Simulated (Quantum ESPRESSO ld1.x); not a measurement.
Results of a calculation; reference values are marked as such.
Species: Am93+. Configuration: [He]. Code: ld1.x of Quantum ESPRESSO 7.5. Model: non-relativistic Kohn-Sham, LDA (Slater exchange, VWN5 correlation), spin-polarised, spherical densities, point nucleus; relativity is left out, which matters for an element this heavy.

Radial electron density D(r) = 4 pi r^2 rho(r):

```
   r/bohr * D(r) (the largest magnitude, 102, reaches the edge; | marks zero)
 0.001043 |  *
 0.001214 |   *
 0.001413 |     *
 0.001645 |      *
 0.001915 |        *
  0.00223 |           *
 0.002596 |              *
 0.003022 |                  *
 0.003518 |                      *
 0.004063 |                           *
  0.00473 |                                *
 0.005506 |                                      *
  0.00641 |                                            *
 0.007462 |                                                *
 0.008687 |                                                    *
  0.01011 |                                                      *
  0.01177 |                                                     *
  0.01371 |                                                  *
  0.01596 |                                            *
  0.01858 |                                    *
  0.02163 |                           *
  0.02498 |                   *
  0.02908 |            *
  0.03385 |      *
   0.0394 |  *
  0.04587 |*
   0.0534 *
  0.06217 *
```

D(r) has 1 maximum, at r = 0.0105 bohr.

The calculation behind this took 0.59 s of wall time on one thread (processor not recorded).
